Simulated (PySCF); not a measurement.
PySCF input (HF/def2-TZVPD):

```python
from pyscf import gto, scf, dft

mol = gto.M(
    atom='''
    In   -0.00000000    0.00000000   -0.00000000
    H     0.72485163   -0.48871366    1.49348754
    H    -0.38147619    1.66585159   -0.27234235
    H    -0.34337544   -1.17713793   -1.22114519
    ''',
    basis='def2-tzvpd',
    ecp='def2-tzvp',
    charge=0,
    spin=0,
    verbose=4,
)

mf = scf.RHF(mol).density_fit(auxbasis='def2-universal-jkfit')
mf.conv_tol = 1e-9
mf.max_cycle = 100
mf.max_memory = 1500
mf.kernel()
if not mf.converged:
    mf = mf.newton()
    mf.kernel(mf.make_rdm1())
mf.analyze()
```

End of the output:

```
Extra cycle  E= -190.913753713216  delta_E= 1.58e-11  |g|= 5.23e-07  |ddm|= 5.28e-06
converged SCF energy = -190.913753713216
**** SCF Summaries ****
Total Energy =                        -190.913753713215954
Nuclear Repulsion Energy =              19.794283225782223
One-electron Energy =                 -375.839220501231239
Two-electron Energy =                  165.131183562233076
Two-electron Coulomb Energy =          181.994914360773379
DFT Exchange-Correlation Energy =      -16.863730798540303
HOMO-LUMO gap [eV] =                    11.473292486652753
**** MO energy ****
MO #1   energy= -5.38274980872186  occ= 2
MO #2   energy= -3.64468533315248  occ= 2
MO #3   energy= -3.63418143514142  occ= 2
MO #4   energy= -3.63418143510835  occ= 2
MO #5   energy= -1.03260469189515  occ= 2
MO #6   energy= -1.02448089905437  occ= 2
MO #7   energy= -1.0244808990315   occ= 2
MO #8   energy= -1.01985407192474  occ= 2
MO #9   energy= -1.01985407178662  occ= 2
MO #10  energy= -0.5600139495213   occ= 2
MO #11  energy= -0.405669570392806 occ= 2
MO #12  energy= -0.405669570365853 occ= 2
MO #13  energy= 0.0159661551433157 occ= 0
MO #14  energy= 0.0434722067750544 occ= 0
MO #15  energy= 0.0838551842437613 occ= 0
MO #16  energy= 0.086144723715094  occ= 0
MO #17  energy= 0.0861447237707946 occ= 0
MO #18  energy= 0.0960382679045553 occ= 0
MO #19  energy= 0.096038267910519  occ= 0
MO #20  energy= 0.102960975625286  occ= 0
MO #21  energy= 0.102960975714197  occ= 0
MO #22  energy= 0.145197692736319  occ= 0
MO #23  energy= 0.170914733987427  occ= 0
MO #24  energy= 0.230726694513873  occ= 0
MO #25  energy= 0.230726694532229  occ= 0
MO #26  energy= 0.23393143690433   occ= 0
MO #27  energy= 0.288799701293773  occ= 0
MO #28  energy= 0.288799701386521  occ= 0
MO #29  energy= 0.308423998308346  occ= 0
MO #30  energy= 0.320267796230847  occ= 0
MO #31  energy= 0.32026779640681   occ= 0
MO #32  energy= 0.336089187855967  occ= 0
MO #33  energy= 0.373826425110565  occ= 0
MO #34  energy= 0.385324516505616  occ= 0
MO #35  energy= 0.385324516767981  occ= 0
MO #36  energy= 0.433462444956502  occ= 0
MO #37  energy= 0.43346244533691   occ= 0
MO #38  energy= 0.49864676386041   occ= 0
MO #39  energy= 0.52751968838937   occ= 0
MO #40  energy= 0.527519688769704  occ= 0
MO #41  energy= 0.60830445058016   occ= 0
MO #42  energy= 0.608304451035944  occ= 0
MO #43  energy= 0.690157156906698  occ= 0
MO #44  energy= 0.694921251601341  occ= 0
MO #45  energy= 0.841881528791457  occ= 0
MO #46  energy= 0.841881528928329  occ= 0
MO #47  energy= 0.934821621882693  occ= 0
MO #48  energy= 0.938444181437447  occ= 0
MO #49  energy= 0.938444181614068  occ= 0
MO #50  energy= 0.946453785084088  occ= 0
MO #51  energy= 1.09056396738136   occ= 0
MO #52  energy= 1.09056396751265   occ= 0
MO #53  energy= 1.134247609689     occ= 0
MO #54  energy= 1.25186580523656   occ= 0
MO #55  energy= 1.25186580541511   occ= 0
MO #56  energy= 1.34397016621619   occ= 0
MO #57  energy= 1.34397016719663   occ= 0
MO #58  energy= 1.35730676482889   occ= 0
MO #59  energy= 1.94353243644929   occ= 0
MO #60  energy= 1.94353243760519   occ= 0
MO #61  energy= 1.98726505319022   occ= 0
MO #62  energy= 2.0333985801679    occ= 0
MO #63  energy= 2.03339858217607   occ= 0
MO #64  energy= 2.20658016543821   occ= 0
MO #65  energy= 2.3528712223691    occ= 0
MO #66  energy= 2.49940348011912   occ= 0
MO #67  energy= 2.49940348048079   occ= 0
MO #68  energy= 2.5218914468539    occ= 0
MO #69  energy= 2.53386607803394   occ= 0
MO #70  energy= 2.53386607824141   occ= 0
MO #71  energy= 2.58253035269062   occ= 0
MO #72  energy= 2.58253035601779   occ= 0
MO #73  energy= 2.61805670752312   occ= 0
MO #74  energy= 2.69531255298567   occ= 0
MO #75  energy= 3.1803097832517    occ= 0
MO #76  energy= 3.18030978615059   occ= 0
MO #77  energy= 3.19518269509506   occ= 0
MO #78  energy= 3.69216872756416   occ= 0
MO #79  energy= 38.5616617324997   occ= 0
MO #80  energy= 39.3596066619477   occ= 0
MO #81  energy= 39.5982651981368   occ= 0
MO #82  energy= 39.5982651990759   occ= 0
MO #83  energy= 125.705350343025   occ= 0
 ** Mulliken pop on meta-lowdin orthogonal AOs  **
 ** Mulliken pop  **
pop of  0 In 4s           1.80892
pop of  0 In 5s           1.05481
pop of  0 In 6s           0.01079
pop of  0 In 7s           0.00444
pop of  0 In 8s           0.00451
pop of  0 In 9s           0.02154
pop of  0 In 10s          0.04217
pop of  0 In 4px          0.00714
pop of  0 In 4py          0.25342
pop of  0 In 4pz          0.25931
pop of  0 In 5px          1.74953
pop of  0 In 5py          1.74675
pop of  0 In 5pz          1.74392
pop of  0 In 6px          0.12585
pop of  0 In 6py          0.01474
pop of  0 In 6pz          0.07871
pop of  0 In 7px          0.08606
pop of  0 In 7py          0.00404
pop of  0 In 7pz          0.02029
pop of  0 In 8px          0.10334
pop of  0 In 8py          0.00018
pop of  0 In 8pz          0.00068
pop of  0 In 4dxy         1.37093
pop of  0 In 4dyz         1.36918
pop of  0 In 4dz^2        1.36465
pop of  0 In 4dxz         1.36434
pop of  0 In 4dx2-y2      1.99730
pop of  0 In 5dxy         0.23188
pop of  0 In 5dyz         0.24044
pop of  0 In 5dz^2        0.24557
pop of  0 In 5dxz         0.23701
pop of  0 In 5dx2-y2      0.00275
pop of  0 In 6dxy         0.28192
pop of  0 In 6dyz         0.29512
pop of  0 In 6dz^2        0.29883
pop of  0 In 6dxz         0.28333
pop of  0 In 6dx2-y2      0.00121
pop of  0 In 7dxy         0.05009
pop of  0 In 7dyz         0.04545
pop of  0 In 7dz^2        0.04320
pop of  0 In 7dxz         0.04836
pop of  0 In 7dx2-y2      0.00026
pop of  0 In 4f-3         0.00009
pop of  0 In 4f-2         0.00008
pop of  0 In 4f-1         0.00023
pop of  0 In 4f+0         0.00005
pop of  0 In 4f+1         0.00016
pop of  0 In 4f+2         0.00012
pop of  0 In 4f+3         0.00007
pop of  0 In 5f-3         0.00241
pop of  0 In 5f-2         0.00182
pop of  0 In 5f-1         0.00396
pop of  0 In 5f+0         0.00086
pop of  0 In 5f+1         0.00324
pop of  0 In 5f+2         0.00222
pop of  0 In 5f+3         0.00147
pop of  1 H 1s            1.53894
pop of  1 H 2s            0.05621
pop of  1 H 3s            0.01235
pop of  1 H 2px           0.01240
pop of  1 H 2py           0.01488
pop of  1 H 2pz           0.03117
pop of  1 H 3px           0.00376
pop of  1 H 3py           0.00865
pop of  1 H 3pz           0.01753
pop of  2 H 1s            1.53664
pop of  2 H 2s            0.05455
pop of  2 H 3s            0.01197
pop of  2 H 2px           0.00500
pop of  2 H 2py           0.03206
pop of  2 H 2pz           0.01281
pop of  2 H 3px           0.00168
pop of  2 H 3py           0.01845
pop of  2 H 3pz           0.00768
pop of  3 H 1s            1.53986
pop of  3 H 2s            0.05512
pop of  3 H 3s            0.01242
pop of  3 H 2px           0.00613
pop of  3 H 2py           0.02615
pop of  3 H 2pz           0.02448
pop of  3 H 3px           0.00184
pop of  3 H 3py           0.01373
pop of  3 H 3pz           0.01374
 ** Mulliken atomic charges  **
charge of    0In =      2.07022
charge of    1H =     -0.69590
charge of    2H =     -0.68085
charge of    3H =     -0.69346
Dipole moment(X, Y, Z, Debye):  0.00000,  0.00000,  0.00000
```

The populations and charges printed here are on meta-Löwdin orbitals and are distorted by that projection: the filled In 4p shell comes out nearly empty, and the three equivalent H atoms of D3h InH3 get unequal charges. The +2.07 on In should not be read as its charge. Plain Mulliken analysis of the same run gives +0.57 on In and −0.19 on each H.
